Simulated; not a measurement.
```yaml
crystal:
  periodic: [false, false, false]
  atoms:
    - {symbol: C, position_ang: [2.213130, -3.289912, 0.262005]}
    - {symbol: C, position_ang: [0.655120, -0.425679, -0.581921]}
    - {symbol: C, position_ang: [3.136770, -0.756911, -0.093263]}
    - {symbol: C, position_ang: [-1.094150, 1.482362, -0.269984]}
    - {symbol: C, position_ang: [2.738455, -2.102708, 0.000355]}
    - {symbol: C, position_ang: [0.872031, 2.947433, 0.002862]}
    - {symbol: C, position_ang: [3.625633, 0.518645, 0.131518]}
    - {symbol: C, position_ang: [-1.365553, -3.521960, 0.351743]}
    - {symbol: C, position_ang: [-0.253045, 0.420749, -0.484892]}
    - {symbol: C, position_ang: [2.041827, 2.514691, 0.073561]}
    - {symbol: C, position_ang: [1.143418, -3.993530, 0.454273]}
    - {symbol: C, position_ang: [-2.751593, 3.493521, 0.124247]}
    - {symbol: C, position_ang: [-2.751172, -1.395025, 0.020710]}
    - {symbol: C, position_ang: [-2.849033, -0.156839, -0.135448]}
    - {symbol: C, position_ang: [-3.345041, 2.337665, 0.020064]}
    - {symbol: C, position_ang: [3.050147, 1.638663, 0.127807]}
    - {symbol: C, position_ang: [-0.139798, -3.976123, 0.413824]}
    - {symbol: C, position_ang: [-0.519801, 2.846210, -0.073580]}
    - {symbol: C, position_ang: [-2.212154, -2.594710, 0.169353]}
    - {symbol: C, position_ang: [-2.533088, 1.208500, -0.154176]}
    - {symbol: C, position_ang: [1.834415, -1.034515, -0.464010]}
    - {symbol: C, position_ang: [-1.496527, 3.839463, 0.104961]}
basis:
  gaussian: {orbitals: cc-pVTZ-DK, fitting: {mean_field: def2-universal-jkfit}}
total_charge: 1
magnetization: {spin_polarized: true, initial_magnetization: 1}
hamiltonian: {xc: {name: M06-2X}}
scf: {lower_state_search: off}
```

```sh
$ dft run in.yaml --threads 2 --pin off --events-out ev --progress --plain --max-ram 22528MiB --backend cuda --devices 0, --max-vram 18GiB
```

Output, abridged:

```
Error: YAML parse error: error: line 30 column 19: hamiltonian.xc: no functional is named "M06-2X"; the names, which are not case-sensitive, are SVWN5, SPW92, PBE, PBE0, PBEsol, revPBE, revPBE0, RPBE, rPW86-PBE, HSE06, wPBEh, LC-wPBE, HISS, HF, BLYP, B3LYP, B3LYP5, BHLYP, CAM-B3LYP, r2SCAN, r2SCANh, r2SCAN0, r2SCAN50, B97, wB97, wB97X, wB97X-V, B97M-V, wB97M-V, B2PLYP, B2GP-PLYP, PBE0-DH, PBE-QIDH
28 | total_charge: 1
29 | magnetization: {spin_polarized: true, initial_magnetization: 1}
30 | hamiltonian: {xc: {name: M06-2X}}
31 | scf: {lower_state_search: off}
```

Problem. What is wrong with this run?

Solution. The method's name isn't one that the program takes here. The input was rejected before any iteration.

The calculation behind this (22 atoms in its input) lasted 0.05 s of wall time on one NVIDIA H100 GPU, with 2 threads of AMD EPYC 7R13. The host and GPU were shared, and the program was a development build.
